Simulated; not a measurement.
Input:

```yaml
crystal:
  periodic: [false, false, false]
  atoms:
    - { symbol: B, position_ang: [0.0, 0.0, 0.0] }
    - { symbol: "N", position_ang: [0.0, 0.0, 1.9] }
    - { symbol: H, position_ang: [-0.877, -0.2713, 2.43] }
    - { symbol: H, position_ang: [0.877, 0.2713, 2.43] }
    - { symbol: "N", position_ang: [1.3423, 0.0, -0.775] }
    - { symbol: H, position_ang: [1.8089, -0.9179, -1.0268] }
    - { symbol: H, position_ang: [1.7937, 0.9179, -1.0532] }
    - { symbol: "N", position_ang: [-1.3423, 0.0, -0.775] }
    - { symbol: H, position_ang: [-2.0112, -0.8164, -0.6764] }
    - { symbol: H, position_ang: [-1.5914, 0.8164, -1.4036] }
    - { symbol: H, position_ang: [-0.4335, 1.3459, 0.4698] }
    - { symbol: H, position_ang: [-0.3569, 1.1079, 1.3606] }
basis:
  gaussian: { orbitals: def2-SVP }
hamiltonian:
  xc: pbe
  dispersion: d4
relax:
  f_tol: 0.15
  max_steps: 25
  restrain:
    - { distance: [0, 10], at: 2.39, k: 30.0 }
    - { distance: [11, 1], at: 2.26, k: 30.0 }
    - { distance: [0, 1], at: 1.55, k: 30.0 }
    - { distance: [11, 10], at: 0.66, k: 30.0 }
```

Run as:

```bash
$ dft run input.yaml --threads 2 --pin off --max-ram 3072MiB --backend cpu --events-out ev --progress --plain --runs-dir out
```

Hardware: 2 threads of Intel(R) Xeon(R) Processor @ 2.50GHz (Skylake/Cascade Lake), on a shared host.

Q: Roughly how long does this run take, and how much memory?

A: 75 s, with a peak of 0.13 GiB, for 15 ionic steps.
